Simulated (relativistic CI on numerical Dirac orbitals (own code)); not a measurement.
**Sensitivity of the levels of Pu XXII to α**

Computed by Dirac-Coulomb-Breit CI, orbitals from a KLI potential per configuration, derivatives by finite differences, unscaled Slater integrals, QED left out (own radial code, finite nucleus).

CI space (outside the closed core [Kr] 4d10 4f14): 5s²5p⁶5d⁵, 5s²5p⁶5d⁴5f, 5s²5p⁶5d⁴6s, 5s²5p⁴5d⁷, 5s5p⁶5d⁶, 5s²5p⁶5d³6s², 5p⁶5d⁷, 5p⁶5d⁵6s². Levels of other configurations are missing.

With x = (α/α₀)² − 1 an excitation energy changes as ω = ω₀ + qx; K = 2q/ω₀ is the relative enhancement. Terms are leading LS components, so labels can repeat.

Lowest level 5s²5p⁶5d⁵ ⁴P5/2.

```
           Level  ω₀ (cm⁻¹)  q (cm⁻¹)
 5s²5p⁶5d⁵ ⁶S5/2    69734.0     88200
 5s²5p⁶5d⁵ ⁴G7/2    94586.3     86630
 5s²5p⁶5d⁵ ⁴D3/2    95134.3     87800
5s²5p⁶5d⁵ ²H11/2   101276.9     86710
 5s²5p⁶5d⁵ ⁴G9/2   108329.4     89390
 5s²5p⁶5d⁵ ⁴D5/2   112047.1     93010
 5s²5p⁶5d⁵ ⁴P1/2   115163.0     97810
 5s²5p⁶5d⁵ ²F7/2   122371.3     88900
 5s²5p⁶5d⁵ ²D3/2   147213.1    101300
 5s²5p⁶5d⁵ ²D5/2   161757.5    172800
 5s²5p⁶5d⁵ ⁴D7/2   178310.4    178800
5s²5p⁶5d⁵ ²I11/2   183757.6    177500
 5s²5p⁶5d⁵ ⁴G9/2   185694.3    177200
 5s²5p⁶5d⁵ ⁴D1/2   188343.9    181500
 5s²5p⁶5d⁵ ⁴P3/2   191345.2    181300
 5s²5p⁶5d⁵ ²F5/2   195946.8    178900
5s²5p⁶5d⁵ ²I13/2   196700.3    177900
 5s²5p⁶5d⁵ ²H9/2   208182.5    179700
 5s²5p⁶5d⁵ ⁴F5/2   212750.3    179600
 5s²5p⁶5d⁵ ²G7/2   212766.6    179000
 5s²5p⁶5d⁵ ²D3/2   216648.2    175300
 5s²5p⁶5d⁵ ⁴P1/2   224793.0    179300
 5s²5p⁶5d⁵ ²G7/2   227238.9    180800
```

At this charge energies of transitions that change n are usually good to better than 1 %, and those within a shell (Δn = 0) to a few per cent. Terms inside the open d or f shell come out too wide with unscaled integrals, by 10 to 20 % near the neutral atom and by less at high charge.

**Question.** Which transition from the lowest level has the largest |K|?

**Answer.** 5s²5p⁶5d⁵ ⁶S5/2 at 69734.0 cm⁻¹, K = 2.53.
